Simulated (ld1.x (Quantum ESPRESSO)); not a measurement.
**Pa (Z = 91) PAW: all-electron and pseudo phase curves**

| Quantity | Value |
| --- | --- |
| Element | protactinium (Pa) |
| Generator | ld1.x (Quantum ESPRESSO) 7.5 |
| Type | PAW |
| Functional | LDA (PZ) |
| Relativity | fully relativistic |
| Frozen core | [Xe] 4f14 5d10 |
| Valence charge | 13 |
| Reference configuration | 5f2 6s2 6p6 6d1 7s0.5 7p0 (charge +1.5) |
| Partial waves | 6s (bound): rcut 1.90, rcutus 2.25 bohr; 7s (bound): rcut 1.90, rcutus 2.25 bohr; 6p (bound): rcut 2.55, rcutus 2.95 bohr; 7p (bound, empty): rcut 2.55, rcutus 2.95 bohr; 6d (bound): rcut 3.35, rcutus 4.30 bohr; 6d channel at 0.15 Ry: rcut 3.35, rcutus 4.30 bohr; 5f (bound): rcut 1.45, rcutus 1.90 bohr; 5f channel at -0.4 Ry: rcut 1.45, rcutus 1.90 bohr |
| Local potential | all-electron potential smoothed inside 1.45 bohr (lloc = -1) |
| Core correction | Bessel-smoothed model core inside 1.00 bohr |
| Augmentation charge | BESSEL, radius 1.55 bohr |

Open shells are filled in proportion to 2j + 1 (rel_dist='average').

The phase is arctan(r·u′/u) with u = r·R(r), unwrapped; energies in Ry, scanned from -6 to 5 Ry. A pole is an energy at which the radial function vanishes at the test radius. The pseudo phase is shifted by a multiple of π to meet the all-electron one at the reference energy, and phase errors are pseudo minus all-electron; the curves can meet again beyond the range given. Levels narrower than the energy grid can be missing from the lists of poles.

Q: For each channel, where are the poles, and over which energies does the pseudopotential scatter like the atom?

A:

```csv
channel,radius (bohr),reference energy (Ry),"poles, all-electron","poles, pseudo",unbroken range about the reference energy with phases within 0.05 rad,phase error 1 Ry above the reference energy (rad)
s,4.63,-0.89,"-0.53, 2.31","-0.53, 2.25",below 0.7,-0.001
p1/2,4.63,-0.63,"-0.02, 2.95",0.38,below -0.3,+0.113
p3/2,4.63,-0.55,"-2.18, 0.29, 3.46","-2.18, 0.38",below 0.8,+0.025
d3/2,4.63,-0.84,"-0.72, 1.40, 4.81","-0.72, 0.71, 1.70, 4.92",below 0.5,-0.000
d5/2,4.63,-0.79,"-0.66, 1.49, 4.94","-0.66, 0.64, 1.75, 4.92",below 0.3,-0.002
f5/2,4.63,-0.89,"-0.88, 0.83, 3.41","-0.88, 0.83, 3.39",below 4.8,-0.000
f7/2,4.63,-0.84,"-0.82, 0.86, 3.45","-0.82, 0.86, 3.44",below 4.9,-0.000
```

The ghost test of this file was not conclusive.

Phases in the s channel:

```csv
E (Ry),all-electron,pseudo
-6.00,1.475,1.475
-5.48,1.469,1.469
-4.96,1.463,1.463
-4.44,1.455,1.455
-3.92,1.446,1.446
-3.40,1.432,1.432
-2.88,1.413,1.413
-2.36,1.384,1.384
-1.84,1.327,1.327
-1.32,1.117,1.117
-0.80,-1.323,-1.323
-0.28,-1.665,-1.665
0.24,-1.866,-1.868
0.76,-3.276,-3.327
1.28,-4.496,-4.504
1.80,-4.646,-4.652
2.32,-4.714,-4.720
2.84,-4.767,-4.779
3.36,-4.838,-4.876
3.88,-5.038,-5.469
4.40,-7.139,-7.606
4.92,-7.686,-7.770
```

Cost: the calculation behind this took 8.1 s on one thread (processor not recorded).
